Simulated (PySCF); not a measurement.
Cards and structures have been mixed up. Pair them.

Structures:
1. `C/C(C#N)=N\[Si@H](C#N)C=O`
2. `C1(=CC[C@@]1(C#C)F)[SiH2]F`
3. `CSC1CCC1`
4. `C#CP(C)C(=C)C`

Card P (geometry PBE0-D3(BJ)/def2-SVP):
* Rotational constants A, B, C: 3.143, 1.726, 1.256 GHz
* Static isotropic polarisability (B3LYP/def2-SVPD): 100.0 au
* Vertical ionisation energy (ΔSCF B3LYP/def2-SVPD): 8.28 eV
* Lowest singlet excitation (TDDFT B3LYP/def2-SVPD): 4.92 eV (252 nm, f = 0.040)
* Dipole moment (B3LYP/def2-SVPD): 1.22 D

Card Q (geometry GFN2-xTB):
- Rotational constants A, B, C: 1.514, 0.642, 0.552 GHz
- Static isotropic polarisability (B3LYP/def2-SVPD): 107.4 au
- HOMO energy (B3LYP/def2-SVPD): -7.58 eV
- Strongest line among the 8 lowest singlet transitions (TDDFT B3LYP/def2-SVPD): S8 at 5.94 eV (209 nm, f = 0.116)
- Point group: C1
- 13C chemical shifts (computed TMS as zero) by class (GIAO PBE0/pcSseg-1): 236.1 (1 C), 165.2 (1 C), 120.9 (1 C), 119.5 (1 C), 34.8 (1 C) ppm

Card R (geometry GFN2-xTB):
- Rotational constants A, B, C: 2.131, 0.911, 0.810 GHz
- Static isotropic polarisability (CAM-B3LYP/def2-SVPD): 89.0 au
- Point group: C1
- Lowest singlet excitation (TDDFT CAM-B3LYP/def2-SVPD): 5.89 eV (211 nm, f = 0.006)
- HOMO energy (CAM-B3LYP/def2-SVPD): -9.31 eV

Card S (geometry GFN2-xTB):
- Rotational constants A, B, C: 6.513, 1.796, 1.548 GHz
- Static isotropic polarisability (PBE0/def2-SVPD): 79.5 au
- Point group: C1
- 13C chemical shifts (computed TMS as zero) by class (GIAO PBE0/pcSseg-1): 44.7 (1 C), 30.6 (2 C), 19.1 (1 C), 17.2 (1 C) ppm
- Isotropic shieldings of nuclei other than C and H, by class (GIAO PBE0/pcSseg-1): 491 (1 S) ppm
- Lowest triplet excitation (Tamm–Dancoff) (TDA PBE0/def2-SVPD): 4.78 eV
- Dipole moment (PBE0/def2-SVPD): 1.79 D

All species are isolated and taken at one optimised geometry, non-relativistic unless stated; the electronic structure was computed with PySCF and density fitting. NMR classes are plain means over equivalent atoms (diastereotopic ones count apart unless rotation or inversion swaps them), as if these changed places fast.

Q: Which card belongs to which structure?

A: P = 4, Q = 1, R = 2, S = 3. What ties each card to its structure:
- 1 (card Q), C5H5N3OSi, monoisotopic mass 151.0 u, 10 heavy atoms: 5 C in 5 classes; the least shielded carbon (236.1 ppm) is a carbonyl carbon; an asymmetric top with C = 0.552 GHz, the lowest such constant on the cards; polarisability 107.4 au for 78 electrons.
- 2 (card R), C6H6F2Si, monoisotopic mass 144.0 u, 9 heavy atoms: an asymmetric top with C = 0.810 GHz; polarisability 89.0 au for 74 electrons.
- 3 (card S), C5H10S, monoisotopic mass 102.1 u, 6 heavy atoms: 5 C in 4 classes; the least shielded carbon (44.7 ppm) is an sp3 carbon bound to sulfur; an asymmetric top with C = 1.548 GHz, the highest such constant on the cards; polarisability 79.5 au for 56 electrons; dipole 1.79 D.
- 4 (card P), C6H9P, monoisotopic mass 112.0 u, 7 heavy atoms: an asymmetric top with C = 1.256 GHz; polarisability 100.0 au for 60 electrons; dipole 1.22 D.

Wall-clock times: TDDFT PBE0/def2-SVPD (16 atoms), 30 s; PBE0/pcSseg-1 NMR shielding (2 runs, 15 to 16 atoms), 29 s to 1.9 min each; PBE0-D3(BJ)/def2-SVP geometry optimisation (16 atoms), 86 s; TDDFT CAM-B3LYP/def2-SVPD (15 atoms), 1.7 min; TDDFT B3LYP/def2-SVPD (2 runs, 15 to 16 atoms), 1.9 to 2.3 min each. They ran on one thread of various Arm Neoverse and Intel Xeon processors (where recorded). Each time covers all that its run computed. Some hosts were shared with other jobs, which can slow a run.
